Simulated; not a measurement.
Sb15+, configuration [Ar] 3d8 4s2 4p6 5p2 (not the ground configuration). All-electron calculation, scalar-relativistic Kohn-Sham, PBE, spin-polarised, spherical densities, point nucleus; open shells are filled with parallel spins first (spin-orbit coupling, left out, can overturn this in heavy ions). Program: a radial shooting solver on a logarithmic mesh with Libxc functionals.

Radial electron density D(r) = 4 pi r^2 rho(r):

| r (bohr) | D(r) (e/bohr) | spin D(r) |
|---|---|---|
| 0.001905 | 5.104 | -0.0000636 |
| 0.002481 | 7.854 | -0.0000861 |
| 0.00323 | 11.87 | -0.0000996 |
| 0.00424 | 17.74 | -0.0000658 |
| 0.005521 | 25.41 | 0.000115 |
| 0.00719 | 34.99 | 0.000695 |
| 0.009362 | 45.82 | 0.00226 |
| 0.01219 | 56.28 | 0.00611 |
| 0.016 | 64.02 | 0.0153 |
| 0.02083 | 66.13 | 0.0343 |
| 0.02713 | 62.79 | 0.0716 |
| 0.03533 | 58.29 | 0.139 |
| 0.046 | 60.03 | 0.255 |
| 0.06038 | 71.71 | 0.467 |
| 0.07862 | 83.42 | 0.885 |
| 0.1024 | 80.01 | 1.79 |
| 0.1333 | 62.36 | 3.56 |
| 0.175 | 53.70 | 6.08 |
| 0.2278 | 62.68 | 7.65 |
| 0.2967 | 60.37 | 6.54 |
| 0.3863 | 36.14 | 3.76 |
| 0.503 | 19.93 | 2.05 |
| 0.6603 | 18.10 | 0.906 |
| 0.8597 | 11.27 | -0.0110 |
| 1.119 | 4.491 | 1.38 |
| 1.458 | 2.512 | 2.20 |
| 1.898 | 0.8296 | 0.821 |
| 2.491 | 0.07272 | 0.0727 |
| 3.244 | 0.001372 | 0.00137 |

D(r) has 3 maxima, at r = 0.0200, 0.0859, 0.255 bohr, and minima at 0.0386, 0.169 bohr, inside which lie 1.98, 11.01 electrons.

Run time: the run behind this needed 0.27 s of wall time on one thread (processor not recorded).
